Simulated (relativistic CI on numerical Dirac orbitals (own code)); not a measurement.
Calculated levels, Mt XLI

Method of calculation: Dirac-Coulomb-Breit CI, KLI orbitals optimised for each configuration, a model potential for QED, unscaled Slater integrals (own radial code, finite nucleus).

CI space (outside the closed core [Kr] 4d10 4f14): 5s²5p⁶5d, 5s²5p⁶5f, 5s²5p⁵5d², 5s²5p⁶5g, 5s²5p⁵5d5f, 5s²5p⁶6s, 5s5p⁶5d², 5s²5p⁵5d5g, 5s²5p⁶6p, 5s5p⁶5d5f, 5s²5p⁶6d, 5s²5p⁵5d6s, 5p⁶5d³, 5p⁵5d⁴, 5p⁵5d³5f. Double excitations out of closed p, d and f shells are left out; levels of such configurations are missing from the list, as are those of other unlisted configurations, and high levels can miss mixing partners. These lack a partner that the ground configuration has and come out too high: 5s²5p⁵5d5g, 5s²5p⁵5d6s.

The lowest level is 5s²5p⁶5d ²D3/2, with 100 % of that term; Hund's rules for 5s²5p⁶5d give ²D with J = 3/2, in agreement.

| No. | Configuration | Term | J | E (10³ cm⁻¹) | % | Landé g | Lifetime (s) | jj configuration (%) |
| --- | --- | --- | --- | --- | --- | --- | --- | --- |
| 1 | 5s²5p⁶5d | ²D | 3/2 | 0.0 | 100 | 0.795 |  | 5d3/2 (100) |
| 2 | 5s²5p⁶5d | ²D | 5/2 | 285.1 | 100 | 1.196 | 4.03e-06 | 5d5/2 (100) |
| 3 | 5s²5p⁵5d² | ⁴D° | 3/2 | 1237.9 | 37 | 0.963 | 1.99e-10 | 5p3/2^3 5d3/2^2 (99) |
| 4 | 5s²5p⁵5d² | ⁴D° | 1/2 | 1248.8 | 81 | 0.157 | 4.40e-11 | 5p3/2^3 5d3/2^2 (95) |
| 5 | 5s²5p⁵5d² | ⁴F° | 5/2 | 1263.9 | 34 | 1.013 | 6.63e-11 | 5p3/2^3 5d3/2^2 (98) |
| 6 | 5s²5p⁵5d² | ²G° | 7/2 | 1273.1 | 34 | 1.023 | 1.13e-08 | 5p3/2^3 5d3/2^2 (100) |
| 7 | 5s²5p⁵5d² | ²P° | 3/2 | 1328.0 | 33 | 1.329 | 2.99e-10 | 5p3/2^3 5d3/2^2 (98) |
| 8 | 5s²5p⁵5d² | ⁴D° | 5/2 | 1502.6 | 47 | 1.293 | 1.43e-09 | 5p3/2^3 5d3/2 5d5/2 (99) |
| 9 | 5s²5p⁵5d² | ⁴G° | 9/2 | 1524.5 | 69 | 1.173 | 3.47e-06 | 5p3/2^3 5d3/2 5d5/2 (100) |
| 10 | 5s²5p⁵5d² | ⁴F° | 7/2 | 1529.9 | 41 | 1.257 | 6.42e-11 | 5p3/2^3 5d3/2 5d5/2 (98) |
| 11 | 5s²5p⁵5d² | ⁴D° | 3/2 | 1544.4 | 45 | 1.098 | 3.87e-11 | 5p3/2^3 5d3/2 5d5/2 (97) |
| 12 | 5s²5p⁵5d² | ⁴P° | 5/2 | 1546.4 | 36 | 1.199 | 7.37e-11 | 5p3/2^3 5d3/2 5d5/2 (99) |
| 13 | 5s²5p⁵5d² | ²H° | 11/2 | 1554.4 | 72 | 1.138 | 1.26e-03 | 5p3/2^3 5d3/2 5d5/2 (99) |
| 14 | 5s²5p⁵5d² | ²G° | 7/2 | 1559.8 | 45 | 1.069 | 2.78e-09 | 5p3/2^3 5d3/2 5d5/2 (99) |
| 15 | 5s²5p⁵5d² | ²S° | 1/2 | 1573.2 | 34 | 1.628 | 3.70e-08 | 5p3/2^3 5d3/2 5d5/2 (99) |
| 16 | 5s²5p⁵5d² | ²F° | 7/2 | 1590.8 | 32 | 1.140 | 2.58e-10 | 5p3/2^3 5d3/2 5d5/2 (99) |
| 17 | 5s²5p⁵5d² | ⁴D° | 5/2 | 1594.0 | 45 | 1.240 | 1.57e-10 | 5p3/2^3 5d3/2 5d5/2 (99) |
| 18 | 5s²5p⁵5d² | ⁴S° | 3/2 | 1602.5 | 36 | 1.450 | 1.95e-10 | 5p3/2^3 5d3/2 5d5/2 (99) |
| 19 | 5s²5p⁵5d² | ²G° | 9/2 | 1609.2 | 64 | 1.101 | 4.86e-05 | 5p3/2^3 5d3/2 5d5/2 (99) |
| 20 | 5s²5p⁵5d² | ²F° | 5/2 | 1666.3 | 68 | 0.873 | 1.32e-12 | 5p3/2^3 5d3/2 5d5/2 (77) |
| 21 | 5s²5p⁵5d² | ²D° | 3/2 | 1704.0 | 45 | 0.866 | 5.44e-13 | 5p3/2^3 5d3/2 5d5/2 (97) |
| 22 | 5s²5p⁵5d² | ²P° | 1/2 | 1744.8 | 75 | 0.650 | 4.62e-13 | 5p3/2^3 5d3/2 5d5/2 (93) |
| 23 | 5s²5p⁵5d² | ⁴G° | 11/2 | 1808.1 | 72 | 1.217 | 2.35e-06 | 5p3/2^3 5d5/2^2 (99) |
| 24 | 5s²5p⁵5d² | ²D° | 5/2 | 1826.6 | 53 | 1.212 | 2.96e-09 | 5p3/2^3 5d5/2^2 (100) |
| 25 | 5s²5p⁵5d² | ²F° | 7/2 | 1828.3 | 44 | 1.221 | 2.62e-11 | 5p3/2^3 5d5/2^2 (86) |
| 26 | 5s²5p⁵5d² | ⁴F° | 9/2 | 1841.3 | 49 | 1.201 | 1.90e-06 | 5p3/2^3 5d5/2^2 (99) |
| 27 | 5s²5p⁵5d² | ²P° | 1/2 | 1868.3 | 58 | 1.120 | 2.72e-11 | 5p3/2^3 5d5/2^2 (99) |
| 28 | 5s²5p⁵5d² | ²F° | 7/2 | 1903.5 | 40 | 1.188 | 2.40e-11 | 5p3/2^3 5d5/2^2 (82) |
| 29 | 5s²5p⁵5d² | ²P° | 3/2 | 1933.1 | 57 | 1.283 | 2.21e-07 | 5p3/2^3 5d5/2^2 (99) |
| 30 | 5s²5p⁶5f | ²F° | 5/2 | 1970.5 | 66 | 0.925 | 2.82e-13 | 5f5/2 (66) |
| 31 | 5s²5p⁵5d² | ²P° | 3/2 | 2011.6 | 54 | 1.294 | 5.21e-13 | 5p3/2^3 5d5/2^2 (96) |
| 32 | 5s²5p⁵5d² | ²D° | 5/2 | 2037.8 | 44 | 1.108 | 3.61e-13 | 5p3/2^3 5d5/2^2 (83) |
| 33 | 5s²5p⁶5f | ²F° | 7/2 | 2054.4 | 68 | 1.131 | 4.51e-13 | 5f7/2 (68) |
| 34 | 5s²5p⁶6s | ²S | 1/2 | 2525.6 | 100 | 1.998 | 1.13e-09 | 6s (100) |
| 35 | 5s²5p⁶6p | ²P° | 1/2 | 2944.0 | 98 | 0.662 | 3.80e-13 | 6p1/2 (98) |
| 36 | 5s²5p⁵5d² | ⁴G° | 5/2 | 2985.8 | 48 | 0.756 | 4.78e-13 | 5p1/2 5p3/2^4 5d3/2^2 (99) |
| 37 | 5s²5p⁵5d5f | ⁴G | 5/2 | 3068.7 | 87 | 0.612 | 1.21e-11 | 5p3/2^3 5d3/2 5f5/2 (98) |
| 38 | 5s²5p⁵5d² | ²P° | 1/2 | 3104.6 | 52 | 0.650 | 1.64e-13 | 5p1/2 5p3/2^4 5d3/2^2 (97) |
| 39 | 5s²5p⁵5d5f | ⁴G | 7/2 | 3119.0 | 46 | 0.892 | 7.49e-12 | 5p3/2^3 5d3/2 5f5/2 (90) |
| 40 | 5s²5p⁵5d5f | ²I | 11/2 | 3124.4 | 46 | 0.971 | 1.58e-11 | 5p3/2^3 5d3/2 5f5/2 (100) |
| 41 | 5s²5p⁵5d² | ²D° | 3/2 | 3132.3 | 54 | 0.794 | 9.14e-14 | 5p1/2 5p3/2^4 5d3/2^2 (98) |
| 42 | 5s²5p⁵5d5f | ⁴F | 3/2 | 3141.4 | 35 | 0.848 | 9.74e-13 | 5p3/2^3 5d3/2 5f5/2 (97) |
| 43 | 5s²5p⁵5d5f | ⁴H | 9/2 | 3145.2 | 33 | 0.923 | 1.78e-11 | 5p3/2^3 5d3/2 5f5/2 (99) |
| 44 | 5s²5p⁵5d5f | ⁴D | 1/2 | 3147.0 | 67 | 0.268 | 8.61e-13 | 5p3/2^3 5d3/2 5f5/2 (97) |
| 45 | 5s²5p⁵5d5f | ²D | 5/2 | 3151.0 | 29 | 1.036 | 1.03e-12 | 5p3/2^3 5d3/2 5f5/2 (93) |

Energies count from the lowest computed level; ° marks odd parity; lifetimes are radiative, by E1, M1, E2, M2, E3 decay to levels of this space only. Filled j subshells are mostly left out of the jj labels.

The mean weight of the leading LS term, summed over parents, in these 45 levels is 55 %, and that of the leading jj configuration (from the same eigenvectors) 95 %, so jj coupling describes them better and the LS labels are nominal.

At this charge energies of transitions that change n are usually good to better than 1 %, and those within a shell (Δn = 0) to a few per cent.

LS names give the leading component of a level, which can be under half, so a name can repeat, a term be missing and a line seem to break the LS rules.

Time and hardware: the run behind this took 1.5 s on one thread of Intel Xeon 6975P-C (Granite Rapids). The host was shared, so the time is rough.
